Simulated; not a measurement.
The zinc ion Zn3+, configuration [Ne] 3s2 3p5.75 3d9 4p0.25 (fractional occupations, a model configuration).

Calculated with a radial shooting solver on a logarithmic mesh with Libxc functionals: scalar-relativistic Kohn-Sham, BLYP, spin-unpolarised, spherical densities, point nucleus.

Energy parts (Ry):
| part | energy |
|---|---|
| total | -3585.88913 |
| kinetic | 3643.35072 |
| electron-nucleus | -8552.50944 |
| Hartree | 1464.40002 |
| exchange-correlation | -141.13044 |

Orbitals (lengths in bohr, moments of r in powers of bohr; <r^-3> diverges for s and p1/2; r(90%) holds 90 % of the orbital's charge):
\begin{tabular}{lrrrrrr}
orbital & occ. & eigenvalue (Ry) & <1/r> & <r> & r(90%) & <r^-3> \\ \hline
1s & 2 & -703.7683 & 30.23 & 0.05030 & 0.0899 & - \\
2s & 2 & -88.53683 & 6.586 & 0.2262 & 0.350 & - \\
2p & 6 & -77.21911 & 6.464 & 0.1982 & 0.324 & 795.5 \\
3s & 2 & -12.76826 & 2.104 & 0.6762 & 1.01 & - \\
3p & 5.75 & -9.38880 & 1.956 & 0.7040 & 1.08 & 105.3 \\
3d & 9 & -3.91564 & 1.615 & 0.8100 & 1.37 & 10.64 \\
4s & 0 & -2.70854 & 0.6587 & 1.995 & 2.92 & - \\
4p & 0.25 & -2.04557 & 0.5615 & 2.314 & 3.41 & 9.802 \\
4d & 0 & -1.18253 & 0.4006 & 3.275 & 4.85 & 0.8252 \\
\end{tabular}

The highest occupied level is 4p at -27.831 eV. The configuration is held as typed, so some empty levels lie below it. Summed over all electrons, <r^2> = 13.87 bohr^2, which gives a Langevin (diamagnetic) susceptibility term of -11 x 10^-6 cm^3/mol. The density falls to 0.001 e/bohr^3 at r = 2.91 bohr.

Time and hardware: the calculation behind this took 0.08 s (wall time) on one thread (processor not recorded).
